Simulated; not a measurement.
**Which method gave which barrier?**

Saddle point of CH₇FSSi, closed shell (CH₅FSi ([CH3][SiH2][F]) + H₂S → CH₆SSi ([CH3][SiH2][SH]) + HF; bonds formed: Si1–S7, F2–H6; bonds broken: Si1–F2, H6–S7), PBE0-D4/def2-TZVP structure:

```xyz
11
angstrom
Si -0.4047 0.1200 -0.4536
F 1.4845 0.3742 -0.7286
H -0.4907 0.2390 -1.9317
H -1.8026 0.5087 -0.0672
C -0.1637 -1.5555 0.3167
H 1.4031 1.2725 0.1345
S 0.3630 1.8799 1.0662
H -0.0817 -1.4680 1.4034
H -1.0420 -2.1718 0.1066
H 0.7297 -2.0531 -0.0591
H 0.0052 2.8543 0.2129
```

Computed with an electronic-structure code (basis: def2-TZVPP, with def2-QZVPP for the basis limit); correlated methods freeze the cores. Extrapolation: Hartree–Fock as exp(−7.88 √X), correlation as X^−2.97. Four methods, as single points on the PBE0-D4 structures, gave these electronic barriers from the start structure: 35.36, 40.59, 48.08, 67.37 kcal/mol.

Problem. The methods were, in alphabetical order, CCSD(T), HF, PBE-D4, r2SCAN-D4. Which gave which? (Judge from chemistry; the calculation decides.)

Solution. By the calculation: PBE-D4 35.36; r2SCAN-D4 40.59; CCSD(T) 48.08; HF 67.37 kcal/mol. For comparison, CCSD(T) at an estimated basis limit (MP2 extrapolated from triple and quadruple zeta, plus CCSD(T) − MP2 in triple zeta) gives 47.25 kcal/mol.

T1 diagnostic: at most 0.013.

Labels in which every atom is bracketed show which atoms are joined, not bond orders.

For scale, one of the runs: CCSD(T)/def2-TZVPP, 244 basis functions, launched by `dft run in.yaml --threads 4 --pin off --events-out ev --progress --plain --max-ram 9574MiB`. The run took 81 s on 4 CPU threads of an Arm Neoverse V2 (shared host), with 4.7 GiB of host memory at its peak.
